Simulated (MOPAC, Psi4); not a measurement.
Conformational energy of SMILES [Si](/C=C\OC)(C)(C)C (C6H14OSi). Scanned: dihedral C1–O2–C3–C4; all other coordinates were relaxed at GFN2-xTB. Points at φ and −φ are mirror images. Heavy atoms are numbered in the order of the SMILES CO/C=C\[Si](C)(C)C, hydrogens after them in the order of the atoms that carry them; the mirror image has the same energies with the sign of each dihedral reversed.

- PBE0/def2-SVP // GFN2-xTB (Psi4)
- PBE/def2-SVP // GFN2-xTB (Psi4)
- PM3, restricted, heats of formation // GFN2-xTB (MOPAC)

Energies in kJ/mol, each method relative to its own lowest point.

| φ / ° | PBE0/def2-SVP | PBE/def2-SVP | PM3 |
|---|---|---|---|
| -150 | 2.0 | 2.3 | 3.4 |
| -120 | 10.9 | 12.1 | 6.9 |
| -90 | 25.6 | 27.3 | 10.4 |
| -60 | 30.6 | 30.9 | 7.1 |
| -30 | 20.1 | 19.3 | 2.3 |
| 0 | 16.9 | 15.5 | 0.0 |
| 30 | 20.1 | 19.3 | 2.3 |
| 60 | 30.6 | 30.9 | 7.1 |
| 90 | 25.6 | 27.3 | 10.4 |
| 120 | 10.9 | 12.1 | 6.9 |
| 150 | 2.0 | 2.3 | 3.4 |
| 180 | 0.0 | 0.0 | 1.5 |
